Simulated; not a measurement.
Results of a calculation; reference values are marked as such.
Species: the dubnium ion Db4+. Configuration: [Xe] 4f14 5d10 5f14 6s1 6p6 6d1 7p1 (not the ground configuration).

Level of theory: scalar-relativistic Kohn-Sham, PBE, spin-unpolarised, spherical densities, finite nucleus; Fermi nuclear charge, rms radius 5.96 fm (estimated from 0.836 A^(1/3) + 0.57 fm) (a radial shooting solver on a logarithmic mesh with Libxc functionals).

Energy parts (eV):
total: -1073261.29
kinetic: 1350803.66
electron-nucleus: -2793202.85
Hartree: 385507.85
exchange-correlation: -16369.96

Orbitals (lengths in bohr, moments of r in powers of bohr; <r^-3> diverges for s and p1/2):
orbital  occ.  eigenvalue (eV)   <1/r>      <r>  <r^-3>       <r^4>
1s          2        -161678.8   159.7  0.01105       -   9.317e-08
2s          2        -31948.83   37.73  0.04635       -  0.00001185
2p          6        -25052.49   28.72  0.04520   85360  0.00001275
3s          2        -8433.671   13.66   0.1202       -   0.0004179
3p          6        -6573.300   11.20   0.1279   21840   0.0005655
3d         10        -5282.733   10.19   0.1173    2102   0.0004478
4s          2        -2348.171   5.990   0.2572       -    0.007942
4p          6        -1744.188   5.039   0.2835    6148     0.01204
4d         10        -1252.266   4.532   0.2927   552.7     0.01468
4f         14        -771.2280   4.187   0.2805   128.8     0.01413
5s          2        -599.8685   2.803   0.5155       -      0.1227
5p          6        -403.1821   2.345   0.5893    1656      0.2149
5d         10        -230.3227   1.984   0.6739   127.4      0.3940
5f         14         -71.9052   1.487   0.8788   18.52       1.495
6s          1        -131.5239   1.223    1.097       -       2.535
6p          6         -82.7236  0.9563    1.357   291.2       6.110
6d          1         -42.8282  0.6774    1.867   14.14       23.49
7p          1         -29.7125  0.4157    3.045   56.93       145.2

The highest occupied level is 7p at -29.713 eV. The density falls to 0.001 e/bohr^3 at r = 4.09 bohr.

Cost: the calculation behind this took 0.25 s of wall time on one thread (processor not recorded).
